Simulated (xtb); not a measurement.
CH3O, charge -1, singlet, from a rough starting geometry (a state made from the parent by changing its charge); GFN2-xTB in xtb 6.7.1.

Here is a job for xtb.
```
$ xtb mol.xyz --gfn 2 --chrg -1 --opt vtight --json

# file mol.xyz
5

C      0.02907842     0.01897817    -0.02330903
O      1.35994244    -0.18851490    -0.03629578
H     -0.37817541    -0.13696373     1.01543161
H     -0.30239335     1.07223283    -0.30002851
H     -0.58738226    -0.69293207    -0.70726623
```

What the program printed (banner, timings and long lists left out):

```
   ID    Z sym.   atoms
    1    6 C      1
    2    8 O      2
    3    1 H      3-5

           -------------------------------------------------
          |                Calculation Setup                |
           -------------------------------------------------

           -------------------------------------------------
          |                 G F N 2 - x T B                 |
           -------------------------------------------------

          ...................................................
          :                      SETUP                      :
          :.................................................:
          :  # basis functions                  11          :
          :  # atomic orbitals                  11          :
          :  # shells                            7          :
          :  # electrons                        14          :
          :  max. iterations                   250          :
          :  Hamiltonian                  GFN2-xTB          :
          :  restarted?                      false          :
          :  GBSA solvation                  false          :
          :  PC potential                    false          :
          :  electronic temp.          300.0000000     K    :
          :  accuracy                    1.0000000          :
          :  -> integral cutoff          0.2500000E+02      :
          :  -> integral neglect         0.1000000E-07      :
          :  -> SCF convergence          0.1000000E-05 Eh   :
          :  -> wf. convergence          0.1000000E-03 e    :
          :  Broyden damping             0.4000000          :
          :  net charge                         -1          :
          :  unpaired electrons                  0          :
          ...................................................

 iter      E             dE          RMSdq      gap      omega  full diag
   1     -7.8143542 -0.781435E+01  0.624E+00   12.65       0.0  T
   2     -7.9133653 -0.990111E-01  0.232E+00   10.27       1.0  T
   3     -7.9146883 -0.132298E-02  0.132E+00   10.26       1.0  T
   4     -7.9149626 -0.274352E-03  0.318E-01   10.13       1.0  T
   5     -7.9149936 -0.309911E-04  0.644E-02   10.31       1.0  T
   6     -7.9150068 -0.131570E-04  0.459E-02   10.25       1.0  T
   7     -7.9150125 -0.569894E-05  0.421E-03   10.26      10.6  T
   8     -7.9150125 -0.221963E-07  0.155E-03   10.27      28.8  T
   9     -7.9150125 -0.609816E-08  0.141E-04   10.27     317.8  T
  10     -7.9150125 -0.294840E-10  0.196E-05   10.27    2280.8  T

   *** convergence criteria satisfied after 10 iterations ***

         :::::::::::::::::::::::::::::::::::::::::::::::::::::
         ::                     SUMMARY                     ::
         :::::::::::::::::::::::::::::::::::::::::::::::::::::
         :: total energy              -7.868869370525 Eh    ::
         :: gradient norm              0.048377681169 Eh/a0 ::
         :: HOMO-LUMO gap             10.266510677021 eV    ::
         ::.................................................::
         :: SCC energy                -7.915012487492 Eh    ::
         :: -> isotropic ES            0.211741116665 Eh    ::
         :: -> anisotropic ES          0.003078219083 Eh    ::
         :: -> anisotropic XC         -0.003468439732 Eh    ::
         :: -> dispersion             -0.001665300899 Eh    ::
         :: repulsion energy           0.046143116968 Eh    ::
         :: add. restraining           0.000000000000 Eh    ::
         :: total charge              -1.000000000000 e     ::
         :::::::::::::::::::::::::::::::::::::::::::::::::::::

      -----------------------------------------------------------
     |                   =====================                   |
     |                        A N C O P T                        |
     |                   =====================                   |
     |               Approximate Normal Coordinate               |
     |                Rational Function Optimizer                |
      -----------------------------------------------------------
      -----------------------------------------------------------
     |                   =====================                   |
     |                        A N C O P T                        |
     |                   =====================                   |
     |               Approximate Normal Coordinate               |
     |                Rational Function Optimizer                |
      -----------------------------------------------------------

          ...................................................
          :                      SETUP                      :
          :.................................................:
          :   optimization level         verytight          :
          :   max. optcycles                   200          :
          :   ANC micro-cycles                  20          :
          :   degrees of freedom                 9          :
          :.................................................:
          :   RF solver                   davidson          :
          :   write xtbopt.log                true          :
          :   linear?                        false          :
          :   energy convergence         0.1000000E-06 Eh   :
          :   grad. convergence          0.2000000E-03 Eh/α :
          :   maxmium RF displ.          1.0000000          :
          :   Hlow (freq-cutoff)         0.1000000E-01      :
          :   Hmax (freq-cutoff)         5.0000000          :
          :   S6 in model hess.         20.0000000          :
          ...................................................

generating ANC from exact Hessian ...
Using Lindh-Hessian (1995)
 Shifting diagonal of input Hessian by    0.0000000000000000
 Lowest  eigenvalues of input Hessian
    0.000000    0.000000    0.000000    0.000000    0.000000    0.000000
    0.061830    0.068789    0.116578    0.126519    0.132286    0.411188
[...]
 * total energy  :    -7.8688694 Eh     change       -0.8162360E-12 Eh
 * total energy  :    -7.8707501 Eh     change       -0.1880694E-02 Eh
 * total energy  :    -7.8714169 Eh     change       -0.6667926E-03 Eh
 * total energy  :    -7.8716035 Eh     change       -0.1866370E-03 Eh
 * total energy  :    -7.8716449 Eh     change       -0.4145137E-04 Eh
 * total energy  :    -7.8716487 Eh     change       -0.3762877E-05 Eh
 * total energy  :    -7.8716509 Eh     change       -0.2152212E-05 Eh
 * total energy  :    -7.8716509 Eh     change       -0.1382445E-07 Eh
   *** GEOMETRY OPTIMIZATION CONVERGED AFTER 8 ITERATIONS ***
[...]
          :  # basis functions                  11          :
          :  # atomic orbitals                  11          :
          :  # shells                            7          :
          :  # electrons                        14          :
          :  max. iterations                   250          :
          :  Hamiltonian                  GFN2-xTB          :
          :  restarted?                      false          :
          :  GBSA solvation                  false          :
          :  PC potential                    false          :
          :  electronic temp.          300.0000000     K    :
          :  accuracy                    1.0000000          :
          :  -> integral cutoff          0.2500000E+02      :
          :  -> integral neglect         0.1000000E-07      :
          :  -> SCF convergence          0.1000000E-05 Eh   :
          :  -> wf. convergence          0.1000000E-03 e    :
          :  Broyden damping             0.4000000          :
          :  net charge                         -1          :
          :  unpaired electrons                  0          :
          ...................................................

 iter      E             dE          RMSdq      gap      omega  full diag
   1     -7.9207505 -0.792075E+01  0.209E-05   10.73       0.0  T
   2     -7.9207505 -0.675016E-13  0.128E-05   10.73    3494.7  T
   3     -7.9207505 -0.346390E-13  0.268E-06   10.73   16686.2  T

   *** convergence criteria satisfied after 3 iterations ***

         :::::::::::::::::::::::::::::::::::::::::::::::::::::
         ::                     SUMMARY                     ::
         :::::::::::::::::::::::::::::::::::::::::::::::::::::
         :: total energy              -7.871650874835 Eh    ::
         :: gradient norm              0.000069390126 Eh/a0 ::
         :: HOMO-LUMO gap             10.729828335444 eV    ::
         ::.................................................::
         :: SCC energy                -7.920750506871 Eh    ::
         :: -> isotropic ES            0.202321940049 Eh    ::
         :: -> anisotropic ES          0.001925012103 Eh    ::
         :: -> anisotropic XC         -0.004017992040 Eh    ::
         :: -> dispersion             -0.001771352604 Eh    ::
         :: repulsion energy           0.049099632036 Eh    ::
         :: add. restraining           0.000000000000 Eh    ::
         :: total charge              -1.000000000000 e     ::
         :::::::::::::::::::::::::::::::::::::::::::::::::::::

           -------------------------------------------------
          |                Property Printout                |
           -------------------------------------------------

    * Orbital Energies and Occupations

         #    Occupation            Energy/Eh            Energy/eV
      -------------------------------------------------------------
         1        2.0000           -0.3773047             -10.2670
         2        2.0000           -0.3387222              -9.2171
         3        2.0000           -0.2608248              -7.0974
         4        2.0000           -0.2608196              -7.0973
         5        2.0000           -0.2151681              -5.8550
         6        2.0000           -0.0847746              -2.3068
         7        2.0000           -0.0847713              -2.3067 (HOMO)
         8                          0.3095427               8.4231 (LUMO)
         9                          0.3463861               9.4256
        10                          0.3464447               9.4272
        11                          0.6116372              16.6435
      -------------------------------------------------------------
                  HL-Gap            0.3943139 Eh           10.7298 eV
             Fermi-level            0.1123857 Eh            3.0582 eV

     #   Z          covCN         q      C6AA      α(0)
     1   6 C        3.583     0.209    17.908     6.140
     2   8 O        0.855    -0.772    30.760     7.436
     3   1 H        0.909    -0.146     7.482     4.279
     4   1 H        0.909    -0.146     7.481     4.279
     5   1 H        0.909    -0.146     7.480     4.278

 Mol. C6AA /au·bohr⁶  :        321.119909
 Mol. C8AA /au·bohr⁸  :       5768.216433
 Mol. α(0) /au        :         26.411995

Wiberg/Mayer (AO) data.
largest (>0.10) Wiberg bond orders for each atom

 ---------------------------------------------------------------------------
     #   Z sym  total        # sym  WBO       # sym  WBO       # sym  WBO
 ---------------------------------------------------------------------------
     1   6 C    3.971 --     2 O    1.229     5 H    0.914     4 H    0.914
                             3 H    0.914
     2   8 O    1.420 --     1 C    1.229
     3   1 H    0.979 --     1 C    0.914
     4   1 H    0.979 --     1 C    0.914
     5   1 H    0.979 --     1 C    0.914
 ---------------------------------------------------------------------------

Topologies differ in total number of bonds
Writing topology from bond orders to xtbtopo.mol

molecular dipole:
                 x           y           z       tot (Debye)
 q only:       -1.581       0.200       0.086
   full:       -2.011       0.264       0.104       5.161
molecular quadrupole (traceless):
                xx          xy          yy          xz          yz          zz
 q only:       -4.401       0.909       2.146       0.330      -0.044       2.254
  q+dip:       -6.207       1.293       3.026       0.460      -0.063       3.181
   full:       -5.881       1.220       2.868       0.438      -0.060       3.013

optimized geometry written to: xtbopt.xyz

           -------------------------------------------------
          | TOTAL ENERGY               -7.871650874835 Eh   |
          | GRADIENT NORM               0.000069390126 Eh/α |
          | HOMO-LUMO GAP              10.729828335444 eV   |
           -------------------------------------------------

normal termination of xtb
```
